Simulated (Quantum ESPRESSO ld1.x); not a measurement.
ld1.x (Quantum ESPRESSO 7.5) input

```
 &input
    atom='Cm',
    iswitch=1,
    rel=1,
    lsd=1,
    dft='PW',
    config='[Rn] 5f8 7s2',
    verbosity='high',
    prefix='ld1',
    max_out_wfc=37,
    file_charge='ld1.rho',
 /
```

Output (excerpt):

```
     Program LD1 v.7.5 starts

     --------------------------- All-electron run ----------------------------

     scalar relativistic calculation

     atomic number is 96.00
     dft =PW   lsd =1 sic =0 latt =0  beta=0.20 tr2=1.0E-14
     Exchange-correlation= PW
                           (   1   4   0   0   0   0   0)
     mesh =2147 r(mesh) =  99.84828 a.u. xmin = -8.00 dx = 0.00800
     1 Ry =  13.60569312 eV, c = 137.03599908

     n l     nl                  e(Ry)          e(Ha)          e(eV)
     1 0     1S 1( 1.00)   -9472.960757914   -4736.480378957-128886.1970383
     2 0     2S 1( 1.00)   -1800.577181535    -900.288590768 -24498.1005762
     2 1     2P 1( 3.00)   -1471.065531563    -735.532765781 -20014.8661863
     3 0     3S 1( 1.00)    -460.710115617    -230.355057809  -6268.2804517
     3 1     3P 1( 3.00)    -370.267587153    -185.133793577  -5037.7471642
     4 0     4S 1( 1.00)    -120.160431374     -60.080215687  -1634.8659548
     4 1     4P 1( 3.00)     -90.693202356     -45.346601178  -1233.9438796
     3 2     3D 1( 5.00)    -297.283736338    -148.641868169  -4044.7512871
     5 0     5S 1( 1.00)     -27.196419696     -13.598209848   -370.0261404
     5 1     5P 1( 3.00)     -17.885140742      -8.942570371   -243.3397364
     4 2     4D 1( 5.00)     -62.965756114     -31.482878057   -856.6927549
     6 0     6S 1( 1.00)      -3.970116052      -1.985058026    -54.0161807
     5 2     5D 1( 5.00)      -8.627314656      -4.313657328   -117.3805957
     4 3     4F 1( 7.00)     -34.206047324     -17.103023662   -465.3969828
     6 1     6P 1( 3.00)      -1.789166593      -0.894583296    -24.3428516
     5 3     5F 1( 7.00)      -0.318220985      -0.159110493     -4.3296171
     7 0     7S 1( 1.00)      -0.312061116      -0.156030558     -4.2458078
     1 0     1S 2( 1.00)   -9472.960832276   -4736.480416138-128886.1980501
     2 0     2S 2( 1.00)   -1800.574395171    -900.287197586 -24498.0626658
     2 1     2P 2( 3.00)   -1471.062909478    -735.531454739 -20014.8305110
     3 0     3S 2( 1.00)    -460.662478363    -230.331239181  -6267.6323139
     3 1     3P 2( 3.00)    -370.217983469    -185.108991735  -5037.0722717
     4 0     4S 2( 1.00)    -120.124918610     -60.062459305  -1634.3827790
     4 1     4P 2( 3.00)     -90.660311973     -45.330155986  -1233.4963831
     3 2     3D 2( 5.00)    -297.243517372    -148.621758686  -4044.2040802
     5 0     5S 2( 1.00)     -27.039922957     -13.519961479   -367.8968938
     5 1     5P 2( 3.00)     -17.688972563      -8.844486282   -240.6707324
     4 2     4D 2( 5.00)     -62.929597819     -31.464798909   -856.2007963
     6 0     6S 2( 1.00)      -3.751941616      -1.875970808    -51.0477662
     5 2     5D 2( 5.00)      -8.397231643      -4.198615821   -114.2501568
     4 3     4F 2( 7.00)     -34.155568058     -17.077784029   -464.7101774
     6 1     6P 2( 3.00)      -1.628131649      -0.814065825    -22.1518596
     5 3     5F 2( 1.00)      -0.100515314      -0.050257657     -1.3675805
     7 0     7S 2( 1.00)      -0.287233767      -0.143616883     -3.9080145

     final scf error:  6.0E-15 reached in  41 iterations

     Etot =  -62421.331326 Ry,  -31210.665663 Ha, -849285.478349 eV
     Total magnetization:    6.00 Bohr mag.

     Ekin =   74968.300459 Ry,   37484.150229 Ha, 1019995.689993 eV
     Encl = -159497.141410 Ry,  -79748.570705 Ha,-2170069.160024 eV
     Eh   =   23098.227658 Ry,   11549.113829 Ha,  314267.397197 eV
     Exc  =    -990.718032 Ry,    -495.359016 Ha,  -13479.405515 eV
```

Run on one thread of a shared host, so times are rough (Intel(R) Xeon(R) Processor @ 2.60GHz): 1.1 s of CPU time, 2.2 s wall, 41 iterations on 2147 mesh points.
